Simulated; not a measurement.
The gradient vanishes at this geometry of GeOCl2 (point group C2v).

```xyz
4

Ge     0.2218     0.0000     0.0000
O      1.8538     0.0000     0.0000
Cl    -1.0378     1.6898     0.0000
Cl    -1.0378    -1.6898     0.0000
```
Charge 0, spin multiplicity 1.

Q: A frequency calculation with frozen-core MP2/def2-TZVP, restricted follows. What does it show?

A: Minimum. Modes (cm⁻¹): 162, 185, 211, 442, 470, 1009.
